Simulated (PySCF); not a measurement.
## How methods differ on the excitation energy of Fm

Fm [Rn] 5f12 7s2 (high-spin determinant) → Fm [Rn] 5f12 7s1 7p1 (high-spin determinant), as a difference of total energies. All numbers are calculated (PySCF 2.14, the spin-free X2C one-electron Hamiltonian (Gaussian nucleus), in cc-pVDZ-X2C (9s8p6d4f1g, 100 functions)). Correlated levels: valence: [Xe] 4f14 5d10 frozen. The calculations carry no spin-orbit coupling.

```json
{"method": "UHF", "excitation energy (eV)": "1.651"}
{"method": "MP2 (valence)", "excitation energy (eV)": "2.712"}
{"method": "SCS-MP2 (valence)", "excitation energy (eV)": "2.708"}
{"method": "CCSD (valence)", "excitation energy (eV)": "2.492"}
{"method": "CCSD(T) (valence)", "excitation energy (eV)": "2.585"}
```

Problem. How much does correlation contribute at CCSD(T) (valence)?

Solution. 2.585 − (1.651) = 0.934 eV, measured against UHF.

A first-order spin-orbit estimate (lowest level to lowest level, LS coupling) adds 0.178 eV.

The basis was made for the ground configuration and has no added diffuse functions, so the excitation energy can come out too high.

One determinant can mix LS terms or lose the atom's symmetry, so its energy needn't be that of a pure term.
